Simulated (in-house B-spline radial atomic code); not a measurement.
**One electron outside the [Ar] 3d10 core: Db LXXVII (Db76+)**

Computed with an all-electron radial atomic-structure program (B-spline basis), no-pair Dirac-Coulomb Hamiltonian, finite nucleus. Rungs: frozen-core Dirac-Hartree-Fock (DHF); Brueckner orbitals from the second-order correlation potential; the same with the Coulomb interaction screened by the core and the hole-particle interaction summed; Breit and QED terms from differences of relaxed Dirac-Fock atoms, where computed. Partial waves beyond l = 6 are extrapolated. The tables show a selection of states; those near core-excited levels, with erratic corrections or far from their DHF start are never shown.

Command:
```bash
python run_mb.py task.json out
```
Settings (nuclear radius in fm, box in bohr, cutoff in hartree):
```
basis_form          2
Z                   105
core_configuration  [Ar] 3d10
rms_radius          5.95995
mass_number         268
speed_of_light      137.036
box_radius          2.743
lmax                6
intervals           56
virtual_cutoff      22050.0
```

Time taken, with all properties: 68 s on 1 thread of Intel(R) Xeon(R) Platinum 8488C, with other jobs on the host.

Removal energies (eV):

| state | DHF | second order | screened | Breit + QED | final |
| --- | --- | --- | --- | --- | --- |
| 4s1/2 | 6773.58 | 6776.03 | 6775.95 | -15.3 | 6760.68 |
| 4p1/2 | 6586.11 | 6588.85 | 6588.75 | -15.1 | 6573.69 |
| 4p3/2 | 5907.56 | 5909.51 | 5909.45 | -7.68 | 5901.77 |
| 4d3/2 | 5645.46 | 5647.9 | 5647.82 | -5.67 | 5642.16 |
| 4d5/2 | 5515.57 | 5517.73 | 5517.66 | -3.91 | 5513.75 |
| 4f5/2 | 5248.66 | ? | ? | ? | ? |
| 4f7/2 | 5206.87 | 5208.89 | 5208.85 | - | - |
| 5s1/2 | 4073.49 | ? | ? | ? | ? |
| 5p1/2 | 3981.67 | 3983.13 | 3983.05 | -6.9 | 3976.15 |

Task: What does correlation do to 4f5/2?

Result: It adds 2.23 eV to the removal energy in second order and 2.182 eV with screening, giving 5250.85 eV before Breit and QED terms, which weren't computed for this state.

Task: What does correlation do to 5s1/2?

Result: It adds 1.316 eV to the removal energy in second order and 1.249 eV with screening; Breit and QED add -6.96 eV, for a final 4067.78 eV.

Task: How does the lowest state compare with the NIST ionisation energy?

Result: 4s1/2 is bound by 6760.7 eV, without recoil; NIST lists 6760 ± 110 eV (tabulated theory), a difference of +0.68 eV.

Electric-dipole lines from 4s1/2 (reduced matrix elements in atomic units, length form, static core polarisation, sign of DHF taken positive):

```json
{"upper": "4p1/2", "DHF": "0.186", "+ core polarisation": "0.1815", "+ Brueckner": "0.1814", "λ (nm)": "6.6306", "A (s⁻¹)": "1.14e+11"}
```

Magnetic hyperfine constants per unit nuclear g factor (MHz, nucleus as a uniformly magnetised ball; they apply to isotopes with nuclear spin):

| state | DHF | + core polarisation | + Brueckner |
| --- | --- | --- | --- |
| 4s1/2 | 1.369e+07 | 1.404e+07 | 1.406e+07 |
| 4p1/2 | 5.43e+06 | 5.57e+06 | 5.58e+06 |
| 4p3/2 | 248800 | 259300 | 259800 |
| 5s1/2 | 6.403e+06 | 6.548e+06 | 6.553e+06 |
| 5p1/2 | 2.569e+06 | 2.628e+06 | 2.63e+06 |
